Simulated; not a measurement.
The tantalum ion Ta12+, configuration [Kr] 4d10 4f13 5s2.

Calculated with a radial shooting solver on a logarithmic mesh with Libxc functionals: Dirac Kohn-Sham, RPBE, spin-unpolarised, spherical densities, point nucleus; open shells are shared between the two j in proportion to 2j + 1.

Energy parts (eV):
total: -423964.77
kinetic: 476164.01
electron-nucleus: -1043864.07
Hartree: 152176.07
exchange-correlation: -8440.78

Orbitals (lengths in bohr, moments of r in powers of bohr; r(max) is where P^2 peaks; r(90%) holds 90 % of the orbital's charge):
orbital	occ.	eigenvalue (eV)	r(90%)	<r^2>	r(max)
1s1/2	2	-67511.46	0.0339	0.0004785	0.01167
2s1/2	2	-11777.79	0.122	0.007313	0.06703
2p1/2	2	-11264.49	0.108	0.005232	0.04992
2p3/2	4	-9993.869	0.118	0.006435	0.05665
3s1/2	2	-2868.686	0.300	0.04781	0.1888
3p1/2	2	-2640.941	0.292	0.04394	0.1769
3p3/2	4	-2367.218	0.312	0.05055	0.1908
3d3/2	4	-1983.684	0.285	0.03927	0.1496
3d5/2	6	-1924.035	0.291	0.04109	0.1535
4s1/2	2	-759.3310	0.657	0.2365	0.4289
4p1/2	2	-665.3238	0.673	0.2441	0.4290
4p3/2	4	-601.9522	0.719	0.2789	0.4581
4d3/2	4	-447.3856	0.765	0.3024	0.4553
4d5/2	6	-435.6220	0.780	0.3150	0.4644
5s1/2	2	-270.3322	1.40	1.105	0.9407
4f5/2	5.57143	-241.2614	0.929	0.4014	0.4326
4f7/2	7.42857	-239.0413	0.939	0.4101	0.4372
5p1/2	0	-238.4607	1.49	1.239	0.9879
5p3/2	0	-225.1691	1.57	1.381	1.048
6s1/2	0	-141.2115	2.49	3.613	1.812

The highest occupied level is 4f7/2 at -239.04 eV. Summed over all electrons, <r^2> = 13.51 bohr^2, which gives a Langevin (diamagnetic) susceptibility term of -10.7 x 10^-6 cm^3/mol. For comparison, the ionisation energy in NIST's Atomic Spectra Database is 262 eV (theoretical). In exact Kohn-Sham theory the highest level is minus the ionisation energy, but local and semilocal functionals leave it too shallow, through self-interaction and a potential that decays too fast; potentials with the right tail come closer.

Beside tabulated values, note that spin-unpolarised runs miss the spin-polarisation part of the exchange energy of open shells.

Run time: the calculation behind this took 0.13 s on one thread (processor not recorded).
